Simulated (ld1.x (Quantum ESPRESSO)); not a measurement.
# Building the TM potential for Ta (Z = 73) (PBEsol, fully relativistic).

Input for ld1.x (Quantum ESPRESSO) 7.5:

```
&input
   title='Ta', zed=73., rel=2, dft='PBESOL', iswitch=3,
   config='[Xe] 4f14 5d3 6s1 6p1', rel_dist='average',
   nld=5, rlderiv=2.30, eminld=-7.0, emaxld=5.0, deld=0.02
 /
 &inputp
   pseudotype=2, tm=.true., lloc=0,
   nlcc=.false.,
   file_pseudopw='Ta.UPF', file_wfcaegen='ae.wfc', file_wfcncgen='nc.wfc', file_beta='beta', file_chi='chi'
 /
3
5P  2  1   6.00   0.00  1.65  1.65  0.0
5D  3  2   3.00   0.00  2.10  2.10  0.0
5S  1  0   2.00   0.00  1.95  1.95  0.0
 &test
   configts(1)='5s2 5p6 5d3 6s1 6p1'
 /
```

Command:

```bash
ld1.x < Ta.in > Ta.out
```

Output (shortened: banner, matrices, multipoles, cross overlaps and the repeated all-electron block are left out):

```
Program LD1 v.7.5
     --------------------------- All-electron run ----------------------------

     Ta
     dirac relativistic calculation

     atomic number is 73.00
     dft =PBESOL   lsd =0 sic =0 latt =0  beta=0.20 tr2=1.0E-14
     Exchange-correlation= PBESOL
                           (   1   4  10   8   0   0   0)
     mesh =1273 r(mesh) = 100.43799 a.u. xmin = -7.00 dx = 0.01250
     1 Ry =  13.60569312 eV, c = 137.03599908

     n l j   nl                  e(Ry)          e(Ha)          e(eV)
     Spin orbit split results
     1 0 0.5 1S 1( 2.00)     -4943.2177     -2471.6088    -67255.9029
     2 0 0.5 2S 1( 2.00)      -848.8384      -424.4192    -11549.0341
     2 1 0.5 2P 1( 2.00)      -811.2316      -405.6158    -11037.3678
     2 1 1.5 2P 1( 4.00)      -717.9188      -358.9594     -9767.7827
     3 0 0.5 3S 1( 2.00)      -194.5101       -97.2551     -2646.4451
     3 1 0.5 3P 1( 2.00)      -177.8056       -88.9028     -2419.1688
     3 1 1.5 3P 1( 4.00)      -157.7195       -78.8598     -2145.8832
     4 0 0.5 4S 1( 2.00)       -39.7204       -19.8602      -540.4233
     4 1 0.5 4P 1( 2.00)       -32.8387       -16.4193      -446.7928
     4 1 1.5 4P 1( 4.00)       -28.2073       -14.1036      -383.7793
     3 2 1.5 3D 1( 4.00)      -129.5220       -64.7610     -1762.2368
     3 2 2.5 3D 1( 6.00)      -125.1461       -62.5730     -1702.6989
     5 0 0.5 5S 1( 2.00)        -5.4665        -2.7332       -74.3753
     5 1 0.5 5P 1( 2.00)        -3.4723        -1.7361       -47.2427
     5 1 1.5 5P 1( 4.00)        -2.8265        -1.4132       -38.4559
     4 2 1.5 4D 1( 4.00)       -16.9032        -8.4516      -229.9803
     4 2 2.5 4D 1( 6.00)       -16.0525        -8.0263      -218.4056
     4 3 2.5 4F 1( 6.00)        -2.0045        -1.0023       -27.2733
     4 3 3.5 4F 1( 8.00)        -1.8588        -0.9294       -25.2903
     5 2 1.5 5D 1( 1.20)        -0.3883        -0.1941        -5.2830
     5 2 2.5 5D 1( 1.80)        -0.3431        -0.1715        -4.6676
     6 0 0.5 6S 1( 1.00)        -0.4725        -0.2363        -6.4287
     6 1 0.5 6P 1( 0.33)        -0.1815        -0.0907        -2.4691
     6 1 1.5 6P 1( 0.67)        -0.1440        -0.0720        -1.9589
     Averaged results
     1 0     1S 1( 2.00)     -4943.2177     -2471.6088    -67255.9029
     2 0     2S 1( 2.00)      -848.8384      -424.4192    -11549.0341
     2 1     2P 1( 6.00)      -749.0230      -374.5115    -10190.9777
     3 0     3S 1( 2.00)      -194.5101       -97.2551     -2646.4451
     3 1     3P 1( 6.00)      -164.4149       -82.2074     -2236.9784
     4 0     4S 1( 2.00)       -39.7204       -19.8602      -540.4233
     4 1     4P 1( 6.00)       -29.7511       -14.8755      -404.7838
     3 2     3D 1(10.00)      -126.8964       -63.4482     -1726.5141
     5 0     5S 1( 2.00)        -5.4665        -2.7332       -74.3753
     5 1     5P 1( 6.00)        -3.0417        -1.5209       -41.3848
     4 2     4D 1(10.00)       -16.3928        -8.1964      -223.0355
     4 3     4F 1(14.00)        -1.9213        -0.9606       -26.1402
     5 2     5D 1( 3.00)        -0.3612        -0.1806        -4.9138
     6 0     6S 1( 1.00)        -0.4725        -0.2363        -6.4287
     6 1     6P 1( 1.00)        -0.1565        -0.0782        -2.1290

     final scf error:  9.5E-15 reached in  31 iterations

     Etot =  -31242.157125 Ry,  -15621.078563 Ha, -425071.202343 eV

     Ekin =   35076.767313 Ry,   17538.383657 Ha,  477243.731808 eV
     Encl =  -77931.688255 Ry,  -38965.844127 Ha,-1060314.634953 eV
     Eh   =   12237.902345 Ry,    6118.951173 Ha,  166505.143782 eV
     Exc  =    -625.138529 Ry,    -312.569264 Ha,   -8505.442979 eV

     normalization and overlap integrals

     s(1S/1S) =  1.000000  <r> =   0.0187  <r2> =    0.0005  r(max) =   0.0116
     s(2S/2S) =  1.000000  <r> =   0.0783  <r2> =    0.0073  r(max) =   0.0670
     s(2P/2P) =  1.000000  <r> =   0.0649  <r2> =    0.0052  r(max) =   0.0503
     s(2P/2P) =  1.000000  <r> =   0.0727  <r2> =    0.0064  r(max) =   0.0570
     s(3S/3S) =  1.000000  <r> =   0.2044  <r2> =    0.0479  r(max) =   0.1891
     s(3P/3P) =  1.000000  <r> =   0.1943  <r2> =    0.0440  r(max) =   0.1776
     s(3P/3P) =  1.000000  <r> =   0.2089  <r2> =    0.0506  r(max) =   0.1915
     s(4S/4S) =  1.000000  <r> =   0.4587  <r2> =    0.2379  r(max) =   0.4315
     s(4P/4P) =  1.000000  <r> =   0.4645  <r2> =    0.2459  r(max) =   0.4315
     s(4P/4P) =  1.000000  <r> =   0.4977  <r2> =    0.2820  r(max) =   0.4593
     s(3D/3D) =  1.000000  <r> =   0.1830  <r2> =    0.0393  r(max) =   0.1491
     s(3D/3D) =  1.000000  <r> =   0.1875  <r2> =    0.0412  r(max) =   0.1529
     s(5S/5S) =  1.000000  <r> =   1.1008  <r2> =    1.3633  r(max) =   0.9847
     s(5P/5P) =  1.000000  <r> =   1.2197  <r2> =    1.6887  r(max) =   1.0613
     s(5P/5P) =  1.000000  <r> =   1.3266  <r2> =    2.0003  r(max) =   1.1584
     s(4D/4D) =  1.000000  <r> =   0.5166  <r2> =    0.3097  r(max) =   0.4536
     s(4D/4D) =  1.000000  <r> =   0.5281  <r2> =    0.3235  r(max) =   0.4651
     s(4F/4F) =  1.000000  <r> =   0.6339  <r2> =    0.5114  r(max) =   0.4369
     s(4F/4F) =  1.000000  <r> =   0.6449  <r2> =    0.5306  r(max) =   0.4424
     s(5D/5D) =  1.000000  <r> =   2.1281  <r2> =    5.5282  r(max) =   1.5443
     s(5D/5D) =  1.000000  <r> =   2.2253  <r2> =    6.0698  r(max) =   1.6033
     s(6S/6S) =  1.000000  <r> =   3.2260  <r2> =   11.8475  r(max) =   2.7443
     s(6P/6P) =  1.000000  <r> =   4.3328  <r2> =   21.7656  r(max) =   3.5238
     s(6P/6P) =  1.000000  <r> =   4.7853  <r2> =   26.5798  r(max) =   3.8460

     ------------------------ End of All-electron run ------------------------

     --------------------- Generating NC pseudopotential ---------------------

      Generating local pot.: lloc=0, matching radius rcloc =   1.9500

     Fully relativistic calculation: |psi|^2

     Wfc 5P LC norm =  0.99967618 SC norm =  0.00032365 missing  0.00000017

     Wfc 5P LC norm =  0.99972393 SC norm =  0.00027513 missing  0.00000094

     Wfc 5D LC norm =  0.99988785 SC norm =  0.00011206 missing  0.00000009

     Wfc 5D LC norm =  0.99989692 SC norm =  0.00009577 missing  0.00000730

      Wfc   5P  rcut= 1.665  Using Troullier-Martins method

      Wfc   5P  rcut= 1.665  Using Troullier-Martins method

      Wfc   5D  rcut= 2.085  Using Troullier-Martins method

      Wfc   5D  rcut= 2.085  Using Troullier-Martins method

       Warning: n=2, l=0 expected 1 nodes, found 2
       Setting wfc to zero for this iteration
       (This warning will only be printed once per wavefunction)

     ------------------- End of pseudopotential generation -------------------

     Computing logarithmic derivative in   2.28945

       Warning: n=2, l=1 expected 0 nodes, found 1
       Setting wfc to zero for this iteration
       (This warning will only be printed once per wavefunction)

     Message from routine run_pseudo:
     Warning: convergence not achieved
     Computing logarithmic derivative in   2.28945
     Computing the partial wave expansion
       no projector for channel:   0
     R is outside the sphere for l=    1 j= 0.50
     R is outside the sphere for l=    1 j= 1.50
     R is outside the sphere for l=    2 j= 1.50
     R is outside the sphere for l=    2 j= 2.50

     ---------------------- Testing the pseudopotential ----------------------

     Ta
     dirac relativistic calculation

     atomic number is 73.00   valence charge is 13.00
     dft =PBESOL   lsd =0 sic =0 latt =0  beta=0.20 tr2=1.0E-14
     mesh =1273 r(mesh) = 100.43799 xmin = -7.00 dx = 0.01250

     n l  j  nl             e AE (Ry)       e PS (Ry)    De AE-PS (Ry)
     1 0 0.5 5S   1( 2.00)       -5.46648       -5.48843        0.02195  !
     2 1 0.5 5P   1( 2.00)       -3.47228       -3.49178        0.01951  !
     2 1 1.5 5P   1( 4.00)       -2.82646       -2.84452        0.01807  !
     3 2 1.5 5D   1( 1.20)       -0.38830       -0.39939        0.01110  !
     3 2 2.5 5D   1( 1.80)       -0.34307       -0.35361        0.01054  !
     2 0 0.5 6S   1( 1.00)       -0.47250       -0.69824        0.22574  !
     3 1 0.5 6P   1( 0.33)       -0.18147       -0.22752        0.04605  !
     3 1 1.5 6P   1( 0.67)       -0.14398       -0.15174        0.00776  !

     eps = 2.6E-14  iter =201

     Etot =  -31242.157125 Ry,  -15621.078563 Ha, -425071.202343 eV
     Etotps =  -119.211586 Ry,     -59.605793 Ha,   -1621.956250 eV

     Ekin =      35.012381 Ry,      17.506190 Ha,     476.367706 eV
     Encl =    -234.091083 Ry,    -117.045542 Ha,   -3184.971444 eV
     Ehrt =      91.857438 Ry,      45.928719 Ha,    1249.784114 eV
     Ecxc =     -12.952790 Ry,      -6.476395 Ha,    -176.231687 eV
     Epseu=       0.962469 Ry,       0.481235 Ha,      13.095061 eV

     ---------------------- End of pseudopotential test ----------------------
```

Generation and configuration tests took about 5.2 s on one core of a shared server CPU.
